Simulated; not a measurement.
A structure relaxed at PBE0-D4/def2-TZVP, charge 0, multiplicity 1:

```xyz
13

C     0.8091   -0.4103    1.8918
O     0.6042    0.6403    0.9841
C    -0.4026    0.3628    0.0629
Si   -0.2616   -0.9071   -1.3768
Si   -0.5796    1.3262   -1.5626
H    -0.0911   -0.6053    2.4900
H     1.0837   -1.3372    1.3684
H     1.6229   -0.1155    2.5549
H    -1.3982    0.2479    0.5218
H    -1.2722   -1.9894   -1.4624
H     1.1126   -1.3575   -1.7049
H    -1.8487    2.0584   -1.7889
H     0.6215    2.0868   -1.9783
```

**Question.** Give its formula and SMILES.

**Answer.** C2H8OSi2, `COC1[SiH2][SiH2]1`.

**Question.** Point group (tolerance 0.08 Å, 0.16 Å for H)?

**Answer.** C1.

**Question.** Summarise the bond lengths by kind.

**Answer.** 2 × C–O 1.393 to 1.403 Å; 4 × C–H 1.090 to 1.102 Å; 2 × C–Si 1.898 to 1.925 Å; 1 × Si–Si 2.263 Å; 4 × H–Si 1.481 to 1.483 Å.

Program: an electronic-structure code.

Wall times of runs on this molecule (13 atoms): PBE0-D4/def2-TZVP relaxation, 33 s; PBE0-D4/def2-TZVP vibrational analysis, 3 min. They ran on 4 threads of Intel Xeon 6975P-C. The hosts were shared, and the program was a development build.
